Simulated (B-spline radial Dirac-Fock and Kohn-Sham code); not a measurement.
## Compton profile of Am⁶⁷⁺

System: the Am⁶⁷⁺ ion in the configuration 1s2 2s2 2p6 3s2 3p6 3d10.

The computed values come from a radial atomic solver: the impulse approximation on configuration-average Dirac-Fock orbitals. pz is in atomic units of momentum; subshell profiles are per electron, for a selection of subshells; open shells are spread over both j values by their weights.

```
  pz   J total   J 2s1/2   J 3d3/2   J 3d5/2
   0    0.6862    0.0253    0.0225    0.0232
0.97    0.6846    0.0252    0.0225    0.0232
 1.4    0.6829    0.0252    0.0225    0.0232
 2.1    0.6788    0.0250    0.0225    0.0232
   3    0.6711    0.0247    0.0225    0.0232
 4.4    0.6536    0.0240    0.0224    0.0232
 6.5    0.6152    0.0226    0.0223    0.0231
 9.4    0.5417    0.0200    0.0217    0.0224
  14    0.4037    0.0151    0.0186    0.0188
  20    0.2510   0.00913    0.0119    0.0116
  29    0.1237   0.00340   0.00436   0.00396
  43   0.04858  0.000799  0.000737  0.000602
  63   0.01763  0.000600  7.27e-05  5.14e-05
  92  0.006289  0.000422  5.07e-06  2.90e-06
 130  0.002306  0.000187    < 1e-6    < 1e-6
```

J(0) = 0.6862. The 3p3/2 subshell gives the largest part, 20 %.

Mean momentum ⟨p⟩ by subshell (a.u.): 1s1/2 119, 2s1/2 42.2, 2p1/2 54.6, 2p3/2 43.1, 3s1/2 21.4, 3p1/2 25.3, 3p3/2 22.0, 3d3/2 26.3, 3d5/2 25.3.
